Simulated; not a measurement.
Consider the formal exchange of groups at a C–Si bond: `C=C[SiH](Cl)S[SiH2]Cl` + `[Cl][InH2]` → `C=[CH][InH][Cl]` + `Cl[SiH2]S[SiH2]Cl`.

Gas-phase electronic energies from the program, PBE0-D4/def2-TZVP geometries. CCSD(T)/CBS is the MP2 limit (def2-TZVPP, def2-QZVPP) plus CCSD(T) − MP2 in def2-TZVPP, frozen cores. Functionals use def2-TZVPP. B3LYP here is the variant with VWN-RPA as its local correlation; programs differ in this. Elements past krypton have def2 core potentials. For In outer-core shells are correlated without core-valence functions, which leaves a few kJ/mol of doubt a bond. Each species was taken in one conformer, which may not be the lowest.

Is it downhill or uphill in electronic energy at CCSD(T)/CBS, and by how much? (An estimate is asked.)

The calculation gave: Uphill: ΔE = +0.20 eV.

What do these levels give: PBE-D4, B3LYP-D4, ωB97M-V, B2PLYP, PBE0, B3LYP, MP2/def2-TZVPP, CCSD/def2-TZVPP, CCSD(T)/def2-TZVPP, HF/def2-QZVPP, HF/CBS(def2), CCSD/CBS(def2)? (An estimate is asked.)

Computed: PBE-D4 0.28, B3LYP-D4 0.28, ωB97M-V 0.28, B2PLYP 0.19, PBE0 0.24, B3LYP 0.19, MP2/def2-TZVPP 0.19, CCSD/def2-TZVPP 0.20, CCSD(T)/def2-TZVPP 0.21, HF/def2-QZVPP 0.20, HF/CBS(def2) 0.20, CCSD/CBS(def2) 0.19 eV.

Largest T1 diagnostic among the species: 0.014.

The D4 term adds +0.09 eV with B3LYP and +0.06 eV with PBE0; it sums over pairs of atoms, weighted by their polarisabilities, and B3LYP, whose exchange is more repulsive, gets the larger term.

Wall-clock times of runs on species here (4 to 13 atoms): PBE-D4/def2-TZVPP single point (4 runs), 0.7 to 5 s each on 2 to 4 threads, plus one NVIDIA H100 GPU for one of the runs; PBE0-D4/def2-TZVP relaxation (4 runs), 4 to 79 s each on 2 to 4 threads, plus one NVIDIA H100 GPU for 2 of the runs. They ran on AMD EPYC 7R13 or Arm Neoverse V1 (where recorded). Some hosts and some GPUs were shared, so the times are rough. The program was a development build.
